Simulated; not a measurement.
## Abstraction of F: C2H3FSi + Ge(CH3)F2 → C2H3Si + Ge(CH3)F3

Species: C2H3FSi `C#C[SiH2]F`, singlet; Ge(CH3)F2, doublet; C2H3Si `C#C[SiH2]`, doublet; Ge(CH3)F3, singlet. A radical takes F: the energy is the difference in strength between the Si–F bond broken and the Ge–F bond made.

Shapes, held fixed at every level: PBE0-D4/def2-TZVP. Programs: an electronic-structure code. The zero-point and thermal change to 298 K, harmonic and unscaled (PBE0-D4/def2-TZVP), is -3.4 kJ/mol.

Question: Estimate ΔH(298 K) of this reaction.

Answer: The highest level, CCSD(T)/def2-TZVPP, gives ΔH(298 K) = +66.9 kJ/mol; the levels span +44.8 to +85.6. The column of differences is taken from that level and isn't an error. No measured value is set beside it here. Spin contamination: C2H3Si (⟨S²⟩ up to 0.85). Open shells run unrestricted unless RO is named. Relativity is left out for Ge unless named. Correlated rows may include outer-core shells of Ge, which these sets cover unevenly. Core time is wall time times threads, on shared x86 and Arm servers, and rough.

| level | kind | ΔH(298 K) (kJ/mol) | less CCSD(T)/def2-TZVPP | core time (sum over the molecules) |
| --- | --- | --- | --- | --- |
| SPW92/def2-TZVPP | LDA | +71.2 | +4.3 | 13 s |
| B3LYP-D4/def2-TZVPP | global hybrid | +83.2 | +16.3 | 39 s |
| PBE0-D4/def2-TZVPP | global hybrid | +69.7 | +2.8 | 28 s |
| wB97X-V/def2-TZVPP | range-separated hybrid | +75.5 | +8.6 | 79 s |
| B2PLYP/def2-TZVPP | double hybrid | +79.7 | +12.8 | 46 s |
| MP2/def2-TZVPP | perturbation theory | +85.6 | +18.7 | – |
| CCSD(T)/def2-SVP | coupled cluster or CI | +44.8 | -22.1 | 67 s |
| CCSD(T)/def2-TZVPP | coupled cluster or CI | +66.9 | 0.0 | 6.2 min |

Time and hardware: 32 timed runs behind this (inputs of 6 to 8 atoms) took 0.45 s to 4.4 min of wall time each (median 5.1 s), on 2 to 4 threads of AMD EPYC 7R13 or AMD EPYC 9R45 (where recorded), plus one NVIDIA H100 GPU for one of the runs. Of these: CCSD(T)/def2-SVP single point (4 runs), 2 to 24 s each on 2 to 4 threads; PBE0-D4/def2-TZVP vibrational analysis (4 runs), 41 s to 4.4 min each on 2 to 4 threads. This isn't a like-for-like benchmark. Some hosts and some GPUs were shared with other jobs. The program was a development build.
